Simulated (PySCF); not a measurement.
The vertical singlet excitations below were computed for one of the candidates. Theory: TDDFT PBE0/def2-SVPD, vertical, gas phase, core orbitals frozen in the response in PySCF. Geometries: GFN2-xTB, one conformer each.

```csv
state,E (eV),f
S1,4.17,0.0010
S2,4.48,0.0001
S3,5.08,0.0030
S4,5.10,0.319
S5,5.41,0.106
S6,5.65,0.0004
S7,6.43,0.305
S8,6.86,0.107
```

Orbital energies (eV): HOMO-3 -8.43, HOMO-2 -7.61, HOMO-1 -7.32, HOMO -7.28, LUMO -1.56, LUMO+1 -0.76, LUMO+2 0.95.

Question: Which structure fits? All have the formula C7H8N2.
A. `CCc1ccc(C#N)[nH]1`
B. `c1(C#C)n(ncc1C)C`
C. `C/N=C/c1ccccn1`
D. `C#CC/N=C(/C)CC#N`

Answer: C. Its S1, at 4.17 eV, is the lowest among the candidates; the nearest of the others has S1 at 4.84 eV. S1 is HOMO-1→LUMO (96%). Löwdin shares by element: HOMO carbon 45% or more, nitrogen 16% or more (atoms not listed hold the other 40%); LUMO carbon 42% or more, nitrogen 20% or more (atoms not listed hold the other 38%). At the same level the other candidates give, for their lowest levels:
- `C#CC/N=C(/C)CC#N`: 4.84 eV (f 0.001); 6.24 eV (f 0.002); 6.47 eV (f 0.036); 6.68 eV (f 0.010); 6.73 eV (f 0.007); T1 4.10 eV; HOMO -7.41, LUMO -0.77 eV
- `CCc1ccc(C#N)[nH]1`: 5.40 eV (f 0.417); 5.54 eV (f 0.032); 6.02 eV (f 0.002); 6.21 eV (f 0.021); 6.63 eV (f 0.031); T1 3.60 eV; HOMO -6.58, LUMO -0.68 eV
- `C#Cc1c(C)cnn1C`: 5.43 eV (f 0.268); 5.59 eV (f 0.000); 5.65 eV (f 0.086); 5.87 eV (f 0.001); 6.31 eV (f 0.005); T1 3.70 eV; HOMO -6.64, LUMO -0.59 eV

Conformer computed: `[CH3:1]/[N:2]=[CH:3]/[c:4]1[cH:5][cH:6][cH:7][cH:8][n:9]1`: N2–C3–C4–C5 -1°.
Triplets come from the Tamm–Dancoff approximation.

Timing: 4 timed runs behind this (TDDFT PBE0/def2-SVPD; inputs of 17 atoms) took 33 to 59 s of wall time each, on one thread of Arm Neoverse V1 or Intel Xeon 6975P-C (where recorded). Some hosts were shared with other jobs, which can slow a run.
